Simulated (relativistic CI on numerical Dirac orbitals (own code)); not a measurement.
# One change at a time: Mc44+

Base calculation: Dirac-Coulomb-Breit CI, separate exchange-only KLI orbitals for each configuration, a model potential for QED, unscaled Slater integrals.

Configuration list (outside the closed core [Kr] 4d10 4f14): 5s²5p⁶5d³, 5s²5p⁶5d²5f, 5s²5p⁵5d⁴, 5s²5p⁶5d²5g, 5s²5p⁶5d²6s, 5s²5p⁵5d³5f, 5s5p⁶5d⁴, 5s²5p⁶5d5f6s, 5s²5p⁵5d³5g, 5s²5p⁶5d²6p, 5s5p⁶5d³5f, 5s²5p⁶5d5f5g, 5s²5p⁶5d²6d, 5s5p⁶5d³5g, 5s²5p⁶5d²7s, 5s²5p⁶5d²6g, 5s5p⁶5d³6s, 5s²5p⁶5d²8s, 5s²5p⁶5d5f², 5s²5p⁶5f³, 5s²5p⁶5f²5g, 5s²5p⁶5f²6s, 5s²5p⁵5d5f³, 5s²5p⁶5d6s², 5s²5p⁶5f6s², 5s²5p⁶5g6s², 5s²5p⁵5d5f6s², 5s5p⁶5d²6s², 5s5p⁶5d5f6s², 5s5p⁶5d5g6s², 5s5p⁵5d²5f6s². Double excitations out of closed p, d and f shells are left out; levels of such configurations are missing from the list, as are those of other unlisted configurations, and high levels can miss mixing partners. These lack a partner that the ground configuration has and come out too high: 5s²5p⁵5d³5g, 5s²5p⁶5d²6p, 5s5p⁶5d³5f, 5s²5p⁶5d²6d, 5s5p⁶5d³5g.

Variants: (1) Breit term removed; (2) configuration mixing switched off. Shifts of the energy above 5s²5p⁶5d³ ²D3/2, in cm⁻¹, for the lowest level and the first level of each name with at least 55 % of one term (blank where a level changes its place among those of its configuration and J or its character, or is not in the variant):

```
            Level     Base    Δ(1)    Δ(2)
  5s²5p⁶5d³ ²D3/2        0       0       0
  5s²5p⁶5d³ ⁴F5/2   358265   +5573     +30
  5s²5p⁶5d³ ⁴P1/2   389554   +5545   +1377
  5s²5p⁶5d³ ⁴F7/2   742372  +11203    +276
  5s²5p⁶5d³ ²P1/2   778850  +11015    +965
 5s²5p⁶5d³ ²H11/2   785012  +11990   +2724
  5s²5p⁶5d³ ²F7/2   808339  +11464   +3013
5s²5p⁵5d⁴ ²I°13/2  2242376  +15018  -23302
```

At this charge energies of transitions that change n are usually good to better than 1 %, and those within a shell (Δn = 0) to a few per cent.

Ionisation energy from the two ground configurations alone: base 1726.61 eV; Breit term removed 1728.36 eV.

LS names give the leading component of a level, which can be under half, so a name can repeat, a term be missing and a line seem to break the LS rules.

Timing: 3 timed runs behind this needed 8.7 to 9.8 s of wall time each, on one thread of Arm Neoverse V2. The hosts were shared with other jobs, which can slow a run.
